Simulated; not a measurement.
Program: an electronic-structure code.

Input:

```yaml
crystal:
  periodic: [false, false, false]
  atoms:
    - { symbol: Al, position_ang: [0.019791, 0.021344, 0.116051] }
    - { symbol: H, position_ang: [0.026104, -0.866211, 1.440235] }
    - { symbol: F, position_ang: [1.398577, 0.100479, -0.812258] }
    - { symbol: "N", position_ang: [-1.593198, 0.269156, -0.750555] }
    - { symbol: H, position_ang: [-2.362769, -0.350883, -0.522043] }
    - { symbol: H, position_ang: [-1.604368, 0.415102, -1.754427] }
    - { symbol: O, position_ang: [-0.29173, 1.876329, 0.785455] }
    - { symbol: H, position_ang: [-1.176915, 1.793641, 0.320193] }
    - { symbol: H, position_ang: [-0.448593, 1.948443, 1.738549] }
basis:
  gaussian: { orbitals: "6-31G*" }
hamiltonian:
  xc: pbe0
neb:
  order_check: false
  images: 9
  f_tol: 0.05
  max_iterations: 8
  max_displacement: 0.02
  optimiser: lbfgs
  final_atoms:
    - { symbol: Al, position_ang: [-0.15034656, 0.61823225, -0.65823491] }
    - { symbol: H, position_ang: [-0.21222438, 0.19287369, 3.06153742] }
    - { symbol: F, position_ang: [1.26293865, -0.1284211, -1.06617697] }
    - { symbol: "N", position_ang: [-1.66460803, -0.03380535, -1.29227408] }
    - { symbol: H, position_ang: [-1.71535228, -0.86033969, -1.87066339] }
    - { symbol: H, position_ang: [-2.5858624, 0.34727819, -1.13449577] }
    - { symbol: O, position_ang: [-0.03794519, 1.98580605, 0.35293557] }
    - { symbol: H, position_ang: [-0.82205371, 2.43162422, 0.68358568] }
    - { symbol: H, position_ang: [-0.10764709, 0.65415174, 2.48498645] }
  initial_path: idpp
  relax_end_points: true
```

Launched with:

```bash
$ dft run input.yaml --threads 1 --pin off --max-ram 2048MiB --backend cpu --events-out ev --progress --plain --runs-dir out
```

Task: What happens when this is run?

Result: The program refused the input.

```
Error: invalid value for `basis.gaussian`: such a run doesn't read neb.relax_end_points; remove what it names
```

Time and hardware: the PBE0/6-31G* path search behind this (9 atoms in its input) lasted 0.02 s of wall time on one thread of AMD EPYC 9R45 (Zen 5). The host was shared, and the program was a development build.
